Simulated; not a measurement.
Results of a calculation; reference values are marked as such.
Q: Successive ionisation energies (eV) of one element, from differences of total energies of ions in their ground configurations, starting at charge 66: 7598.2, 7765.0, 7932.2, 8714.0, 8861.3, 9006.1, 9197.6, 9347.8, 9495.5, 10456.4, 10621.5, 23154, 23555, 23949, 24480, 24891, 25295, 28346, 28763, 114305, 116076. Code: a radial shooting solver on a logarithmic mesh with Libxc functionals. Model: scalar-relativistic Kohn-Sham, PBE, spin-polarised, spherical densities, finite nucleus; open shells are filled with parallel spins first (spin-orbit coupling, left out, can overturn this in heavy ions); Fermi nuclear charge, rms radius 5.6951 fm. Which element is it?

A: Francium (Z = 87). The first species listed is Fr66+ in [Ar] 3d3, the last Fr86+ in 1s1.

Cost: 21 timed runs behind this took 0.03 to 0.13 s of wall time each (median 0.1 s), on one thread (processor not recorded).
